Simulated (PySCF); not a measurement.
How methods differ on the ionisation energy of Ra⁶⁵⁺

Ra⁶⁵⁺ [Ar] 3d5 [3d3/2^4 3d5/2^1, M_J = 5/2] → Ra⁶⁶⁺ [Ar] 3d4 [3d3/2^4, M_J = 0], as a difference of total energies. Calculation: PySCF 2.14, in an even-tempered Gaussian basis (15 s from 22 bohr⁻², ratio 2.8; 13 p from 29 bohr⁻², ratio 2.8; 8 d from 29 bohr⁻², ratio 2.8; 3 f from 94 bohr⁻², ratio 3); the two-component X2C-1e Hamiltonian. Correlated levels: [Ne] frozen; the 72 highest virtual spinors dropped. "Screened" scales the spin-orbit matrix elements by Boettger's factors to mimic the two-electron term; Breit and QED terms are absent.

```tsv
method	ionisation energy (eV)
GHF (spin-free)	7484.6
GMP2 (spin-free)	7484.5
GHF (screened spin-orbit)	7386.8
GMP2 (screened spin-orbit)	7386.6
```

Breit and QED terms and the two-electron picture change are absent.

The spin-free rows relax to the high-spin LS determinant and lack the spin-orbit shift.

The labels give the starting determinants; with spin-orbit coupling the two ends relaxed to ⟨J²⟩ = 8.75, ⟨L²⟩ = 7.11, ⟨S²⟩ = 2.65 and ⟨J²⟩ = 0.00, ⟨L²⟩ = 2.53, ⟨S²⟩ = 2.53.

For comparison: 7380 ± 30 eV (theoretical estimate listed by NIST; NIST Atomic Spectra Database, ionization energies).
